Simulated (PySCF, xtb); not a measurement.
C4H7NSi, SMILES C1=C[SiH2]C=NC1. The values are those of a single conformer.

Harmonic wavenumbers (cm⁻¹) from xtb with GFN2-xTB at its own minimum, in rising order: 22, 288, 327, 349, 471, 491, 539, 622, 664, 690, 781, 798, 804, 808, 900, 948, 961, 1049, 1191, 1194, 1294, 1335, 1341, 1419, 1673, 1717, 2218, 2230, 2869, 2907, 2959, 2997, 3030.

Question: What does PBE-D3(BJ)/def2-SVP (PySCF 2.14.0) give at its own minimum? (The exact figures need the calculation; the answer reports its results.)

Answer: 65, 298, 341, 385, 445, 522, 614, 614, 664, 695, 799, 828, 845, 865, 927, 941, 994, 1003, 1139, 1215, 1294, 1322, 1327, 1340, 1628, 1652, 2137, 2143, 2929, 2949, 2962, 3036, 3092. Paired by order, the mean absolute difference is 36 cm⁻¹ and the zero-point energies are 59.9 and 60.1 kcal/mol.
